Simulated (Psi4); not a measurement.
The aim was a calculation of selenium hexafluoride (F6Se), singlet, geometry from GFN2-xTB with R2SCAN/6-31G run with Psi4.

Input for Psi4:
```
memory 2 GB

molecule {
0 1
F     0.97227429   -1.31989934
Se   -0.00000000    0.00000000    0.00000000
F     1.22973411    1.08914258   -0.48628133
F    -1.22973411   -1.08914258    0.48628133
F    -0.69092966    0.08112488   -1.56556125
F     0.69092966   -0.08112488    1.56556125
F    -0.97227429    1.31989934    0.49748921
}

set {
  basis 6-31g
}

energy('r2scan')
print_variables()
```

The log (banner, timings and long lists left out):

```
Traceback (most recent call last):
  File "psi4", line 375, in <module>
  File "<string>", line 15, in <module>
  File "site-packages/psi4/driver/molutil.py", line 285, in geometry
  File "site-packages/qcelemental/molparse/from_string.py", line 263, in from_string
  File "site-packages/qcelemental/molparse/from_string.py", line 243, in from_string
  File "site-packages/qcelemental/molparse/from_string.py", line 190, in parse_as_xyz_ish

qcelemental.exceptions.MoleculeFormatError: Unprocessable Molecule remnants under [psi4, xyz, xyz+, psi4+]:
0 1

Printing out the relevant lines from the Psithon --> Python processed input file:
    from psi4.driver.wrapper_database import database, db, DB_RGT, DB_RXN
    from psi4.driver.wrapper_autofrag import auto_fragments
    psi4_io = core.IOManager.shared_object()
    core.set_memory_bytes(2000000000)

--> geometry("""
    0 1
    F     0.97227429   -1.31989934
    Se   -0.00000000    0.00000000    0.00000000
    F     1.22973411    1.08914258   -0.48628133
    F    -1.22973411   -1.08914258    0.48628133

!------------------------------------------------------------------!
!                                                                  !
!  Unprocessable Molecule remnants under [psi4, xyz, xyz+, psi4+]: !
! 0 1                                                              !
!                                                                  !
!------------------------------------------------------------------!
```

Q: Why isn't this the intended calculation, and what should change?

A: The z coordinate of atom 1 was lost. The program stops before any SCF cycle: `qcelemental.exceptions.MoleculeFormatError: Unprocessable Molecule remnants under [psi4, xyz, xyz+, psi4+]:`. Mend: give three coordinates.
```diff
 0 1
-F     0.97227429   -1.31989934
+F     0.97227429   -1.31989934   -0.49748921
```
The mended run converges to -2999.68071 Eh.
